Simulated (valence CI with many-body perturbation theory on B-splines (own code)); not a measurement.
Values are calculated unless marked as measured or tabulated.
# Ladder of approximations for Rn¹⁴⁺

Level of theory: valence CI with perturbative core correlation (CI+MBPT): four valence electrons over a frozen Dirac-Fock core [Xe] 4f14, a basis of 9 s, 9 p, 10 d, 8 f, 5 g, 3 h, 1 i functions for each j, with the one-electron correlation potential Σ1, the two-electron term Σ2, the three-electron term Σ3, Breit, model QED; selected CI, second order for the rest (own B-spline code, finite nucleus).

No measured levels were compared; by estimate terms of the open shell hold to 2 to 4 % of their energy, and close levels can change places. The list stops below the first excitations out of the core. Only levels of the ground parity were solved; by the run's estimate the other parity begins above the list, which can be wrong where configurations are misplaced.

Each rung adds one term. CI alone is the Dirac-Coulomb CI over the frozen core; QED comes last and gives the full result, which names the levels. Energies are above (5d3/2^4) J=0 on the same rung, in eV.

Levels are named by their leading jj configuration (3d3/2^4 stands for four electrons in 3d with j = 3/2), which in mixed levels can hold well under half, so a name can repeat and another be missing. Letters in brackets count levels of one name in rising energy.

```tsv
Level	CI alone
(5d3/2^3 5d5/2) J=1	3.973
(5d3/2^3 5d5/2) J=2	6.005
(5d3/2^3 5d5/2) J=4	6.488
(5d3/2^3 5d5/2) J=3	6.862
(5d3/2^2 5d5/2^2) J=0 [a]	9.725
(5d3/2^2 5d5/2^2) J=4 [a]	10.364
(5d3/2^2 5d5/2^2) J=2 [a]	10.477
(5d3/2^2 5d5/2^2) J=3 [a]	10.762
(5d3/2^2 5d5/2^2) J=5	11.731
(5d3/2^2 5d5/2^2) J=1	11.878
(5d3/2^2 5d5/2^2) J=6	12.427
(5d3/2^2 5d5/2^2) J=4 [b]	13.086
(5d3/2^2 5d5/2^2) J=3 [b]	13.122
(5d3/2^2 5d5/2^2) J=2 [b]	13.128
(5d3/2^2 5d5/2^2) J=2 [c]	15.069
(5d3/2^2 5d5/2^2) J=4 [c]	15.359
```

(1) What do these energies become with core correlation, Breit and QED?

(2) How does the ionisation energy move along the ladder, and which term matters most?

Results:

(1) (5d3/2^3 5d5/2) J=1 4.066 (+0.0933); (5d3/2^3 5d5/2) J=2 6.054 (+0.0498); (5d3/2^3 5d5/2) J=4 6.396 (-0.0920); (5d3/2^3 5d5/2) J=3 6.839 (-0.0226); (5d3/2^2 5d5/2^2) J=0 [a] 9.954 (+0.2292); (5d3/2^2 5d5/2^2) J=4 [a] 10.409 (+0.0448); (5d3/2^2 5d5/2^2) J=2 [a] 10.566 (+0.0887); (5d3/2^2 5d5/2^2) J=3 [a] 10.755 (-0.0071); (5d3/2^2 5d5/2^2) J=5 11.607 (-0.1236); (5d3/2^2 5d5/2^2) J=1 12.031 (+0.1527); (5d3/2^2 5d5/2^2) J=6 12.238 (-0.1884); (5d3/2^2 5d5/2^2) J=4 [b] 12.974 (-0.1124); (5d3/2^2 5d5/2^2) J=3 [b] 13.026 (-0.0958); (5d3/2^2 5d5/2^2) J=2 [b] 13.131 (+0.0033); (5d3/2^2 5d5/2^2) J=2 [c] 15.285 (+0.2160); (5d3/2^2 5d5/2^2) J=4 [c] 15.408 (+0.0493).

(2) CI alone 291.16, + Σ1 293.15, + Σ2 294.53, + Σ3 294.54, + Breit 294.39, + QED 294.43 eV. The largest step is Σ1, 1.99 eV. NIST lists 293 ± 3 eV (theoretical).

Timing: the run behind this took 2.9 min (wall time) on one thread of Arm Neoverse V2. The host was shared with other jobs, which can slow a run.
